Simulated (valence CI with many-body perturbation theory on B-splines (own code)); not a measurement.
# Md88+: calculated level list

Computed by valence CI with perturbative core correlation (CI+MBPT): three valence electrons over a frozen Dirac-Fock core [Ne], radial functions for each j: 11 s, 11 p, 10 d, 8 f, 5 g, 2 h, with the one-electron correlation potential Σ1 (screened to all orders), the two-electron term Σ2, the three-electron term Σ3, Breit, model QED; selected single and double excitations, second order for the rest, scaled by the run's own slope (own B-spline code, finite nucleus).

No measured spectrum was set against this ion. As an estimate, large intervals hold to a few tenths of a per cent, small ones and those within an open d or f shell to about a per cent.

Levels 91 to 135 of 156, with energies above the lowest level, (3s^2 3p1/2) J=1/2. "Leading %" is the weight of the configuration and term that name the level; weights of strongly mixed levels are sums over their largest components and can fall short. In the jj column 3d3/2^4 stands for four electrons in 3d with j = 3/2. Lifetimes count E1, E2, E3, M1 and M2 decay at the calculated energies, and are blank where another channel may lead or the interval is too uncertain; long ones can be off by a factor of two.

```csv
No.,Configuration,Term,J,E (eV),Leading %,Leading jj,Lifetime
91,3p2 3d,2F,5/2,6035.9,29,3p3/2^2 3d3/2 (99 %),8.74 fs
92,3p2 3d,2F,7/2,6037.1,41,3p3/2^2 3d3/2 (100 %),8.97 fs
93,3p2 3d,4P,1/2,6037.7,52,3p3/2^2 3d3/2 (100 %),8.51 fs
94,3p2 3d,2D,3/2,6068.9,71,3p3/2^2 3d3/2 (100 %),8.85 fs
95,3p 3d2,4F°,3/2,6335.9,29,3p3/2 3d3/2^2 (100 %),9.38 fs
96,3p 3d2,2G°,7/2,6346.2,35,3p3/2 3d3/2^2 (100 %),9.89 fs
97,3p 3d2,4F°,5/2,6346.2,32,3p3/2 3d3/2^2 (99 %),9.65 fs
98,3p 3d2,4D°,1/2,6347.8,70,3p3/2 3d3/2^2 (100 %),9.35 fs
99,3p2 3d,2F,7/2,6348.4,50,3p3/2^2 3d5/2 (100 %),12.1 fs
100,3p2 3d,4F,9/2,6348.9,66,3p3/2^2 3d5/2 (100 %),12.3 fs
101,3p2 3d,2P,1/2,6368.1,63,3p3/2^2 3d5/2 (100 %),11.6 fs
102,3p 3d2,2P°,3/2,6388.0,39,3p3/2 3d3/2^2 (99 %),9.45 fs
103,3p2 3d,2D,5/2,6395.0,73,3p3/2^2 3d5/2 (100 %),12.0 fs
104,3p2 3d,2P,3/2,6407.3,46,3p3/2^2 3d5/2 (100 %),11.5 fs
105,3p2 3d,2D,5/2,6412.7,52,3p3/2^2 3d5/2 (99 %),11.7 fs
106,3p 3d2,4G°,9/2,6652.0,60,3p3/2 3d3/2 3d5/2 (100 %),14.1 fs
107,3p 3d2,4F°,7/2,6660.8,33,3p3/2 3d3/2 3d5/2 (100 %),13.7 fs
108,3d3,2D,3/2,6673.2,44,3d3/2^3 (100 %),10.3 fs
109,3p 3d2,2H°,11/2,6677.2,74,3p3/2 3d3/2 3d5/2 (99 %),15.0 fs
110,3p 3d2,4P°,5/2,6680.1,42,3p3/2 3d3/2 3d5/2 (100 %),13.5 fs
111,3p 3d2,4D°,3/2,6680.7,45,3p3/2 3d3/2 3d5/2 (100 %),13.2 fs
112,3p 3d2,4D°,5/2,6681.3,50,3p3/2 3d3/2 3d5/2 (100 %),13.5 fs
113,3p 3d2,2S°,1/2,6681.4,41,3p3/2 3d3/2 3d5/2 (100 %),13.1 fs
114,3p 3d2,2G°,7/2,6688.5,42,3p3/2 3d3/2 3d5/2 (100 %),14.0 fs
115,3p 3d2,2G°,7/2,6706.1,39,3p3/2 3d3/2 3d5/2 (99 %),13.6 fs
116,3p 3d2,2D°,5/2,6707.6,47,3p3/2 3d3/2 3d5/2 (99 %),13.3 fs
117,3p 3d2,2G°,9/2,6713.0,70,3p3/2 3d3/2 3d5/2 (100 %),14.0 fs
118,3p 3d2,2P°,3/2,6714.1,34,3p3/2 3d3/2 3d5/2 (99 %),13.0 fs
119,3p 3d2,2D°,3/2,6728.1,55,3p3/2 3d3/2 3d5/2 (99 %),13.3 fs
120,3p 3d2,2F°,5/2,6735.3,72,3p3/2 3d3/2 3d5/2 (100 %),13.4 fs
121,3p 3d2,2P°,1/2,6741.8,73,3p3/2 3d3/2 3d5/2 (99 %),13.2 fs
122,3s2 4s,2S,1/2,6748.3,99,3s^2 4s (99 %),2.96 fs
123,3s2 4p,2P°,1/2,6873.8,99,3s^2 4p1/2 (99 %),10.1 fs
124,3s 3p 4s,4P°,1/2,6990.9,84,3s 3p1/2 4s (99 %),3.41 fs
125,3p 3d2,4G°,11/2,6991.7,74,3p3/2 3d5/2^2 (99 %),25.2 fs
126,3d3,4F,5/2,6999.5,77,3d3/2^2 3d5/2 (100 %),15.3 fs
127,3d3,4P,3/2,7009.3,38,3d3/2^2 3d5/2 (100 %),15.1 fs
128,3d3,2H,9/2,7010.3,51,3d3/2^2 3d5/2 (100 %),16.2 fs
129,3p 3d2,2D°,5/2,7010.4,51,3p3/2 3d5/2^2 (100 %),23.3 fs
130,3s 3p 4s,4P°,3/2,7012.6,57,3s 3p1/2 4s (100 %),3.14 fs
131,3p 3d2,2F°,7/2,7013.1,50,3p3/2 3d5/2^2 (100 %),24.0 fs
132,3d3,2G,7/2,7013.9,51,3d3/2^2 3d5/2 (100 %),15.7 fs
133,3p 3d2,4F°,9/2,7017.6,54,3p3/2 3d5/2^2 (100 %),23.4 fs
134,3d3,4P,1/2,7018.1,55,3d3/2^2 3d5/2 (100 %),14.9 fs
135,3s 3p 4s,2P°,1/2,7032.1,95,3s 3p1/2 4s (100 %),3.58 fs
```

Where two levels of one J and parity lie close, their mixing, g and order are uncertain.

Time and hardware: a run of the calculation behind this took 65 s of wall time on one thread of Arm Neoverse V1. The host was shared with other jobs.
